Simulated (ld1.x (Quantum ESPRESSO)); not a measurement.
# Tb (Z = 65): excitation energies, all-electron against PAW

* Element: Tb
* Generator: ld1.x (Quantum ESPRESSO) 7.5
* Type: PAW
* Functional: PBEsol
* Relativity: scalar-relativistic
* Frozen core: [Kr] 4d10
* Valence charge: 19
* Reference configuration: 4f9 5s2 5p6 5d0 6s1.5 6p0.5
* Partial waves: 5s (bound): rcut 2.30, rcutus 2.60 bohr; 6s (bound): rcut 2.30, rcutus 2.60 bohr; 5p (bound): rcut 2.05, rcutus 2.50 bohr; 6p (bound): rcut 2.05, rcutus 2.50 bohr; 5d (bound, empty): rcut 2.45, rcutus 3.05 bohr; 5d channel at 0.85 Ry: rcut 2.45, rcutus 3.05 bohr; 4f (bound): rcut 1.00, rcutus 1.35 bohr; 4f channel at 1.3 Ry: rcut 1.00, rcutus 1.35 bohr
* Local potential: all-electron potential smoothed inside 2.90 bohr (lloc = -1)
* Core correction: a·sin(br)/r model core inside 1.10 bohr
* Augmentation charge: GAUSS, radius 0.90 bohr

Energies are relative to the spin-unpolarised reference configuration 4f9 5s2 5p6 5d0 6s1.5 6p0.5; without spin polarisation the order of configurations can differ from experiment. Not all tests gave a result: test run stopped at test 6 of 7 (negative rho).

Its overlap operator is not positive definite in a basis up to 400 Ry (lowest eigenvalue s -2.24), so the file is unfit for use: the generalised eigenproblem breaks down once the basis is large enough, and its test numbers describe a broken file.

| valence configuration | charge | ΔE all-electron (eV) | error AE − PS (meV) |
| --- | --- | --- | --- |
| 4f9 5s2 5p6 5d0 6s2 6p0 | 0 | -1.300 | -3.3 |
| 4f9 5s2 5p6 5d0 6s1 6p0 | +1 | 4.878 | -14 |
| 4f9 5s2 5p6 5d0 6s0 6p0 | +2 | 16.292 | -202 |
| 4f9 5s2 5p6 5d0 6s1 6p1 | 0 | 1.334 | -4.7 |
| 4f9 5s2 5p6 5d0 6s1.5 6p0 | +0.5 | 1.162 | -1.0 |

The ghost test of this file was not conclusive.

Timing: the run behind this took 3.9 s of wall time on one thread (processor not recorded).
